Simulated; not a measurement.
`C[O][Al]([NH2])[SiH3]` → Al• + C• + 8 H• + N• + O• + Si•  (atomization)

Calculated with an electronic-structure code (gas phase, PBE0-D4/def2-TZVP geometries, no zero-point term in ΔE). CCSD(T)/CBS is the MP2 limit (def2-TZVPP, def2-QZVPP) plus CCSD(T) − MP2 in def2-TZVPP, frozen cores. This one scheme is used for every species, atoms too. Functionals use def2-TZVPP. No spin–orbit coupling; open shells (•) take unrestricted orbitals. Spin–orbit coupling would lower the free atoms: a little for Al, C, O, Si. One conformer a species, not always the lowest.

(1) What is ΔE at CCSD(T)/CBS? (Best estimate.)

(2) What do these levels give: ωB97M-V, r2SCAN, HF/def2-TZVPP, CCSD(T)/def2-TZVPP, HF/def2-QZVPP, SCS-MP2/def2-QZVPP? (An estimate is asked.)

Largest T1 diagnostic among the species: 0.018.

Results:

(1) Computed: +4466.5 kJ/mol.

(2) The calculation gave: ωB97M-V 4464.0, r2SCAN 4448.2, HF/def2-TZVPP 3229.0, CCSD(T)/def2-TZVPP 4341.2, HF/def2-QZVPP 3238.5, SCS-MP2/def2-QZVPP 4477.4 kJ/mol.

From PBE to PBE0 (25 % exact exchange), in def2-TZVPP and without D4, ΔE moves by −63.9 kJ/mol: exact exchange takes away binding that semilocal exchange gives to molecules. In def2-TZVPP, CCSD(T) changes the Hartree–Fock value by +1112.2 kJ/mol (the triples alone add +55.7 kJ/mol) and MP2 changes it by +1147.1 kJ/mol; breaking electron pairs costs correlation energy, which Hartree–Fock lacks.

For atomizations the MP2-based limit and the directly extrapolated one differ by several kJ/mol either way, and by 10 to 25 for some Ge, Se and Sn compounds, so smaller differences from it don't rank the levels.

Wall-clock times of runs on species here (13 atoms): PBE0-D4/def2-TZVPP single point, 4.1 s; wB97M-V/def2-TZVPP single point, 15 s; MP2/def2-QZVPP single point, 31 s; PBE0-D4/def2-TZVP relaxation, 2 min; CCSD(T)/def2-TZVPP single point, 4.2 min. They ran on 4 threads of Arm Neoverse V1. The hosts were shared with other jobs. The program was a development build.
